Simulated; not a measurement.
Valence configurations of Ac (all share [Rn]). Method: Dirac Kohn-Sham, PBE, spin-unpolarised, spherical densities, finite nucleus; open shells fill j = l - 1/2 first; Fermi nuclear charge, rms radius 5.6697 fm; computed with a radial shooting solver on a logarithmic mesh with Libxc functionals. Energies are relative to 6d1 7s2; eigenvalues in eV.

valence          E (eV)  e(5f5/2)  e(6d3/2)  e(7p1/2)  e(7s1/2)
6d1 7s2           0.000         -    -2.410         -    -3.893
6d1 7p2           4.890         -    -3.748    -2.388         -
5f1 6d1 7s1       4.250    -0.224    -3.197         -    -4.750
6d2 7s1           1.557         -    -1.919         -    -3.542
6d0.5 7s2 7p0.5   0.510         -    -3.057    -1.889    -4.374
6d2 7p1           3.809         -    -2.601    -1.788         -
6d1 7s1 7p1       2.404         -    -3.112    -1.990    -4.437

NIST lists [Rn] 6d1 7s2 as the ground configuration; this level of theory agrees among the configurations tried. The energies are those of spherical spin-averaged densities, not of single terms. No valid solution was reached for [Rn] 5f1 7s2; [Rn] 5f0.5 6d1 7s1.5; [Rn] 5f0.5 6d0.5 7s2.

Cost: 10 timed runs behind this (3 unconverged or failed) lasted 0.18 to 1.8 s of wall time each (median 0.19 s), on one thread of AMD EPYC 7R43. The hosts were shared with other jobs, which can slow a run.
